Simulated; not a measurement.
def2 core potentials replace the inner electrons of Sn.

## Ge13Sn1H20 nanodot, form with Sn on one chosen set of sites (charge 0, multiplicity 1)

Calculation: PBE0-D3(BJ)/def2-SVP // PBE-D3(BJ)/def2-SVP.

```yaml
HOMO: -7.00 eV
dipole_moment: 0.13 D
LUMO: -0.98 eV
HOMO–LUMO gap: 6.02 eV
vertical ionisation energy (Delta-SCF): 8.11 eV
total_energy: -27220.9696 Ha
```

```xyz
34

Sn    -2.2744     0.7426     0.7426
Ge    -0.6649    -0.7306     2.2229
Ge    -0.6649     2.2229    -0.7306
Ge     0.6954    -2.1188     0.7255
Ge     0.6954     0.7255    -2.1188
Ge     2.1000    -0.6910    -0.6910
Ge    -3.6862    -0.8300    -0.8300
Ge    -2.1270    -2.1651    -2.1651
Ge    -0.7266    -3.5292    -0.6880
Ge    -0.7266    -0.6880    -3.5292
Ge     0.7763     0.7195     3.5753
Ge     0.7763     3.5753     0.7195
Ge     2.1636     2.1279     2.1279
Ge     3.5538     0.7029     0.7029
H     -3.2838     1.7439     1.7439
H     -1.4920    -1.6678     3.1593
H     -1.4920     3.1593    -1.6678
H      1.6287    -3.0288     1.5870
H      1.6287     1.5870    -3.0288
H      2.9651    -1.6108    -1.6108
H     -4.6018     0.0136    -1.7661
H     -4.6018    -1.7661     0.0136
H     -2.9315    -3.1116    -3.1116
H      0.1740    -4.4605    -1.5530
H     -1.6312    -4.4334     0.2011
H      0.1740    -1.5530    -4.4605
H     -1.6312     0.2011    -4.4334
H     -0.1035     1.6165     4.4961
H      1.6957    -0.1453     4.4884
H     -0.1035     4.4961     1.6165
H      1.6957     4.4884    -0.1453
H      3.0816     3.0211     3.0211
H      4.4692    -0.1977     1.5839
H      4.4692     1.5839    -0.1977
```
